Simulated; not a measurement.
Reactions of Cl2H4O2Si2, SMILES `O[Si](Cl)(Cl)O[SiH3]`.

Program: an electronic-structure code. Geometries: PBE0-D4/def2-TZVP. ΔE: electronic, gas phase. CCSD(T)/CBS adds triple-zeta CCSD(T) − MP2 to the extrapolated MP2 energy (def2 sets, frozen cores). This one scheme is used for every species. Functionals use def2-TZVPP. B3LYP here is the variant with VWN-RPA as its local correlation; programs differ in this. Each species was taken in one conformer, which may not be the lowest.

```tsv
reaction	B3LYP-D4 (kcal/mol)	B2PLYP (kcal/mol)	ωB97M-V (kcal/mol)	PBE-D4 (kcal/mol)	CCSD(T)/CBS(def2) (kcal/mol)
`O[Si](Cl)(Cl)O[SiH3]` + `NB(N)O` → `NB(N)O[SiH3]` + `O[Si](O)(Cl)Cl`	2.6	2.3	2.2	1.8	2.6
`O[Si](Cl)(Cl)O[SiH3]` + `C[SiH2]O` → `O[SiH2]C[Si](O)(Cl)Cl` + `O[SiH3]`	24.2	25.1	22.9	20.1	23.7
`O[Si](Cl)(Cl)O[SiH3]` + `FC1O[SiH2]O1` → `O[Si](F)(Cl)O[SiH3]` + `ClC1O[SiH2]O1`	-6.3	-6.9	-5.2	-4.9	-7.1
`O[Si](Cl)(Cl)O[SiH3]` + `CB(O)S` → `CB(S)O[SiH3]` + `O[Si](O)(Cl)Cl`	5.0	5.0	5.0	4.5	5.0
`O[Si](Cl)(Cl)O[SiH3]` + `[OH][Al]([OH])[SH]` → `[OH][Al]([SH])[O][SiH3]` + `O[Si](O)(Cl)Cl`	-0.9	-1.7	-1.4	-1.3	-1.1
`O[Si](Cl)(Cl)O[SiH3]` + `NC(N)(F)F` → `NC(F)(F)N[SiH3]` + `O[Si](O)(Cl)Cl`	15.2	15.2	13.9	12.6	14.6
`O[Si](Cl)(Cl)O[SiH3]` + `CC1N[SiH2]1` → `CC1[SiH2]N1[SiH3]` + `O[Si](O)(Cl)Cl`	9.2	9.4	8.9	7.7	9.1
`O[Si](Cl)(Cl)O[SiH3]` + `CC#CS` → `CC#CS[SiH3]` + `O[Si](O)(Cl)Cl`	11.9	11.6	10.9	7.2	11.1
`O[Si](Cl)(Cl)O[SiH3]` + `O[Si]S` → `O[Si](O)(Cl)Cl` + `[SiH3]O[Si]S`	1.6	1.0	1.3	1.0	1.3
```

Largest T1 diagnostic: 0.015, for `O[Si]S`.

Wall times of runs on species here (5 to 14 atoms): PBE-D4/def2-TZVPP single point (22 runs), 1.1 to 7.5 s each on 2 to 4 threads, plus one NVIDIA H100 GPU for 3 of the runs; PBE0-D4/def2-TZVP vibrational analysis (15 runs), 22 s to 3.3 min each on 2 to 4 threads. They ran on various AMD EPYC, Arm Neoverse and Intel Xeon processors (where recorded). Some hosts and some GPUs were shared with other jobs. The program was a development build.
